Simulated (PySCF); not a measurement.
silylphosphine (H$_{5}$PSi), singlet, at a GFN2-xTB geometry.

Here is a job for PySCF.
```python
from pyscf import gto, scf, dft, tdscf

mol = gto.Mole()
mol.atom = '''
    Si   -1.05826764    0.09678777    0.22000604
    P     1.09945977   -0.07715081   -0.33815421
    H    -1.78664864   -0.87305321   -0.59632582
    H    -1.46920302    1.46352861   -0.09729460
    H    -1.30963320   -0.17191890    1.63805364
    H     1.31318546   -1.27594592    0.31720495
    H     1.57614985    0.65962276    0.73059051
'''
mol.basis = '6-31g'
mol.verbose = 3
mol.build()

mf = dft.RKS(mol)
mf.xc = 'camb3lyp'
mf.kernel()
td = mf.TDA()
td.nstates = 15
td.kernel()
td.analyze()
```

**Question.** Give the total energy at the level PySCF with CAMB3LYP/6-31G, TDA.

**Answer.** -633.727948 Ha

**Question.** Estimate the HOMO energy that CAMB3LYP/6-31G, TDA returns for this input.

**Answer.** -8.52 eV

**Question.** What HOMO-LUMO gap does CAMB3LYP/6-31G, TDA give?

**Answer.** 9.98 eV

**Question.** Predict the nuclear repulsion energy from CAMB3LYP/6-31G, TDA.

**Answer.** 91.4738 Eh

**Question.** What lowest excitation energy found does CAMB3LYP/6-31G, TDA give?

**Answer.** 6.99 eV
